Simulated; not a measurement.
Computed with an electronic-structure code on PBE0-D4/def2-TZVP structures; ΔE is electronic, products minus reactants. CCSD(T)/CBS adds triple-zeta CCSD(T) − MP2 to the extrapolated MP2 energy (def2 sets, frozen cores). Functionals use def2-TZVPP. B3LYP here is the variant with VWN-RPA as its local correlation; programs differ in this. For Ga outer-core shells are correlated without core-valence functions, which leaves a few kJ/mol of doubt a bond. Scalar relativity is left out up to krypton. One conformer a species, not always the lowest.

`C=[CH][Ga]([NH2])[SiH3]` → `[SiH3][CH2][Ga]1[CH2][NH]1`  (isomerisation)

```
             level  ΔE (eV)
         r2SCAN-D4     1.47
          B3LYP-D4     1.63
           ωB97X-V     1.49
               PBE     1.42
            r2SCAN     1.46
             B3LYP     1.62
     HF/def2-TZVPP     1.92
SCS-MP2/def2-TZVPP     1.50
```

**Question.** What does CCSD(T)/CBS give? (Estimate.)

**Answer.** Computed: +1.52 eV. The listed levels differ from it by -0.05, 0.11, -0.03, -0.10, -0.06, 0.10, 0.40, -0.02 eV.

Largest T1 diagnostic among the species: 0.015.

In def2-TZVPP, CCSD(T) changes the Hartree–Fock value by −0.37 eV (the triples alone add −0.05 eV) and MP2 changes it by −0.51 eV.

CCSD(T)/CBS has its own doubt, a few kJ/mol and more with outer-core shells, so smaller differences from it don't rank the levels.

Wall-clock times of runs on species here (13 atoms): PBE0-D4/def2-TZVPP single point (2 runs), 1.5 to 3.9 s each; B3LYP-D4/def2-TZVPP single point (2 runs), 2 to 6.5 s each; wB97X-V/def2-TZVPP single point (2 runs), 2.7 to 6 s each; PBE0-D4/def2-TZVP relaxation (2 runs), 17 to 70 s each. They ran on one NVIDIA H100 GPU, with 2 threads of AMD EPYC 7R13. The hosts and some GPUs were shared with other jobs. The program was a development build.
